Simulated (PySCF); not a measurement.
Can point charges reproduce the dipole moment of `CCn1nnc(C(F)(F)F)c1C`?

Coordinates (GFN2-xTB, Å) and charges (e) from the PBE0/pcSseg-1 density (PySCF):

```
atom       x       y       z  Mulliken      IAO  Hirshfeld  ESP-fitted
  C1   2.741  -0.073  -0.347   -0.2838  -0.4248    -0.1147     -0.1341
  C2   1.854   0.476   0.766   -0.0014  -0.1551    -0.0035     +0.0043
  N3   0.564  -0.159   0.756   -0.5304  +0.0355    +0.0490     +0.3292
  N4   0.346  -1.260   1.472   -0.0068  -0.1140    -0.0741     -0.2747
  N5  -0.841  -1.667   1.269   -0.2554  -0.1694    -0.1370     -0.3067
  C6  -1.443  -0.831   0.399   -0.2148  -0.0459    -0.0428     +0.2032
  C7  -2.843  -0.991  -0.068   +0.9327  +0.8038    +0.2572     +0.5149
  F8  -2.919  -1.031  -1.417   -0.2840  -0.2919    -0.1056     -0.2000
  F9  -3.616   0.058   0.296   -0.2824  -0.2912    -0.1061     -0.2014
 F10  -3.440  -2.088   0.386   -0.2522  -0.2582    -0.0801     -0.1802
 C11  -0.542   0.165   0.048   +0.1698  +0.0612    +0.0414     +0.0040
 C12  -0.669   1.331  -0.852   -0.1033  -0.4380    -0.1108     -0.7458
 H13   2.853  -1.148  -0.235   +0.1383  +0.1606    +0.0496     +0.0679
 H14   3.723   0.388  -0.295   +0.1274  +0.1534    +0.0532     +0.0631
 H15   2.311   0.134  -1.325   +0.1211  +0.1436    +0.0432     +0.0363
 H16   2.301   0.262   1.739   +0.1481  +0.1757    +0.0604     +0.0469
 H17   1.720   1.555   0.657   +0.1302  +0.1514    +0.0552     +0.0606
 H18  -0.099   1.173  -1.768   +0.1508  +0.1647    +0.0559     +0.2458
 H19  -1.712   1.481  -1.118   +0.1531  +0.1785    +0.0549     +0.2387
 H20  -0.296   2.232  -0.366   +0.1429  +0.1599    +0.0547     +0.2278
```

Question: What dipole does each set of charges give (1 e·Å = 4.803 D), and what does the density give?

Answer: The full density gives (4.17, 4.45, -1.94) D, 6.40 D in size; dipole vectors point from the negative to the positive end.

| scheme | μx | μy | μz | size (D) | share of the full size (%) | angle to the full dipole (°) |
| --- | --- | --- | --- | --- | --- | --- |
| Mulliken | 4.22 | 6.52 | -4.07 | 8.77 | 137 | 14 |
| IAO | 5.58 | 4.13 | -1.03 | 7.02 | 110 | 14 |
| Hirshfeld | 3.38 | 2.74 | -0.88 | 4.44 | 69 | 10 |
| ESP-fitted | 4.25 | 4.44 | -1.95 | 6.45 | 101 | 1 |

Question: Which set comes closest?

Answer: Length of the difference vector: ESP-fitted 0.08 D, IAO 1.71 D, Hirshfeld 2.16 D, Mulliken 2.97 D. Closest: ESP-fitted. ESP charges are fitted to the potential around the molecule, whose slowest-falling term is the dipole's. 

Question: What is left for the Hirshfeld atoms' own dipoles?

Answer: The Hirshfeld atoms' densities add up to the full density, so μ = Σ q r + Σ (atomic dipoles). The atomic dipoles sum to (4.17, 4.45, -1.94) − (3.38, 2.74, -0.88) = (0.79, 1.71, -1.06) D, 2.16 D in size.

Question: With the origin at the mean of the coordinates, (0.000, 0.001, 0.000) Å, which are the largest single terms, by size, of the Hirshfeld dipole along the direction of the full one?

Answer: C7 -3.11, F10 +1.47, N5 +1.38, F9 +1.23, F8 +1.11 D; all 20 atoms together +4.37 D. The single terms depend on the origin, their sum doesn't.

Question: Give the size of the full dipole in other units.

Answer: 6.40 D = 2.518 au = 1.332 e·Å = 21.35 × 10⁻³⁰ C·m.

Isolated species at its GFN2-xTB geometry (one conformer only).

The values belong to the conformer `[CH3:1][CH2:2][n:3]1[n:4][n:5][c:6]([C:7]([F:8])([F:9])[F:10])[c:11]1[CH3:12]`: C1–C2–N3–N4 91°, N5–C6–C7–F8 -125°.

Cost: the PBE0/pcSseg-1 NMR shielding run behind this (20 atoms in its input) took 2.4 min of wall time on one thread (processor not recorded).
